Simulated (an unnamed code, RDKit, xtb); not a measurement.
Molecule: pyridin-4-ylsilane, C₅H₇NSi, charge 0, multiplicity 1. SMILES: n1ccc([SiH3])cc1

Atoms: Si1, C2, C3, C4, N5, C6, C7, H8, H9, H10, H11, H12, H13, H14. Bonds: Si1-C2, Si1-H8, Si1-H9, Si1-H10, C2-C3, C2-C7, C3-C4, C3-H11, C4-N5, C4-H12, N5-C6, C6-C7, C6-H13, C7-H14.

Optimised bond lengths (Å) and angles (degrees) at several levels: GFN-FF with xtb; MMFF94 with RDKit; UFF with RDKit; GFN1-xTB with xtb; B3LYP-D3(BJ)/def2-TZVP with the unnamed code.

```csv
coordinate,GFN-FF,MMFF94,UFF,GFN1-xTB,B3LYP-D3(BJ)/def2-TZVP
Si1-C2,1.858,1.866,1.847,1.884,?
Si1-H8,1.468,1.484,1.470,1.453,?
Si1-H9,1.468,1.486,1.471,1.452,?
C2-C3,1.373,1.402,1.399,1.407,?
C3-C4,1.377,1.388,1.397,1.386,?
C3-H11,1.077,1.087,1.083,1.086,1.083
C4-N5,1.322,1.349,1.360,1.330,?
C4-H12,1.079,1.086,1.082,1.087,?
C2-Si1-H8,110.4,109.7,109.3,110.2,110.4
C2-Si1-H9,110.7,109.8,109.6,109.4,109.4
C2-Si1-H10,110.6,109.8,109.6,109.4,?
H8-Si1-H9,108.4,109.0,109.5,108.8,?
H9-Si1-H10,108.3,109.5,109.3,110.1,110.1
```

Question: Some entries are withheld; supply them.

Answer: 
- Si1-C2, B3LYP-D3(BJ)/def2-TZVP: 1.876
- Si1-H8, B3LYP-D3(BJ)/def2-TZVP: 1.482
- Si1-H9, B3LYP-D3(BJ)/def2-TZVP: 1.481
- C2-C3, B3LYP-D3(BJ)/def2-TZVP: 1.396
- C3-C4, B3LYP-D3(BJ)/def2-TZVP: 1.390
- C4-N5, B3LYP-D3(BJ)/def2-TZVP: 1.333
- C4-H12, B3LYP-D3(BJ)/def2-TZVP: 1.085
- C2-Si1-H10, B3LYP-D3(BJ)/def2-TZVP: 109.5
- H8-Si1-H9, B3LYP-D3(BJ)/def2-TZVP: 108.7
